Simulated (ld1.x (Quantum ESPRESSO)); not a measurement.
**Cutoff test, germanium (Ge), PAW**

| Property | Result |
| --- | --- |
| Element | germanium |
| Generator | ld1.x (Quantum ESPRESSO) 7.5 |
| Type | PAW |
| Functional | PBEsol |
| Relativity | scalar-relativistic |
| Frozen core | [Ar] |
| Valence charge | 14 |
| Reference configuration | 3d10 4s1 4p3 |
| Partial waves | 4s (bound): rcut 1.45, rcutus 1.90 bohr; 4s channel at 1.7 Ry: rcut 1.45, rcutus 1.90 bohr; 4p (bound): rcut 1.85, rcutus 2.50 bohr; 4p channel at 0.05 Ry: rcut 1.85, rcutus 2.50 bohr; 3d (bound): rcut 0.90, rcutus 0.95 bohr; 3d channel at 0.45 Ry: rcut 0.90, rcutus 0.95 bohr |
| Local potential | all-electron potential smoothed inside 1.45 bohr (lloc = -1) |
| Core correction | Bessel-smoothed model core inside 0.70 bohr |
| Augmentation charge | PSQ, inside the norm-conserving radii |

The pseudo-atom Hamiltonian at the reference potential is diagonalised in spherical Bessel functions j_l(qr) that vanish at 20 bohr, with q² up to the cutoff. All-electron valence levels (Ry): 4s -0.9334, 4p -0.3372, 3d -2.2823.

Question: How do the lowest levels (Ry) of each channel move with the cutoff, and are there ghosts?

Answer:

| cutoff (Ry) | s #1 | s #2 | p #1 | p #2 | d #1 | d #2 | f #1 | Σ f·Δε (mRy) |
| --- | --- | --- | --- | --- | --- | --- | --- | --- |
| 8 | -0.9324 | -0.0334 | -0.3350 | 0.0248 | 0.0523 | 0.1207 | 0.1099 | 23354.8 |
| 15 | -0.9332 | -0.0336 | -0.3372 | 0.0247 | 0.0483 | 0.1084 | 0.1099 | 23307.1 |
| 25 | -0.9334 | -0.0336 | -0.3372 | 0.0247 | -0.0002 | 0.0725 | 0.1099 | 22821.3 |
| 35 | -0.9334 | -0.0336 | -0.3372 | 0.0247 | -0.3915 | 0.0599 | 0.1099 | 18908.7 |
| 50 | -0.9334 | -0.0336 | -0.3372 | 0.0247 | -1.4052 | 0.0569 | 0.1099 | 8772.0 |
| 70 | -0.9334 | -0.0336 | -0.3372 | 0.0247 | -2.0650 | 0.0561 | 0.1099 | 2174.1 |
| 100 | -0.9334 | -0.0336 | -0.3372 | 0.0247 | -2.2698 | 0.0559 | 0.1099 | 126.1 |
| 140 | -0.9334 | -0.0336 | -0.3372 | 0.0247 | -2.2805 | 0.0558 | 0.1099 | 18.5 |
| 180 | -0.9334 | -0.0336 | -0.3372 | 0.0247 | -2.2819 | 0.0558 | 0.1099 | 4.6 |
| 260 | -0.9334 | -0.0336 | -0.3372 | 0.0247 | -2.2822 | 0.0558 | 0.1099 | 1.1 |
| 400 | -0.9334 | -0.0336 | -0.3372 | 0.0247 | -2.2824 | 0.0558 | 0.1099 | 0.0 |

Result: no extra level below or beside the all-electron valence levels (s, p, d, f tested); 10 mRy is reached at 180 Ry and 1 mRy at 300 Ry.

Run time: the calculation behind this took 1.6 s of wall time on one thread (processor not recorded).
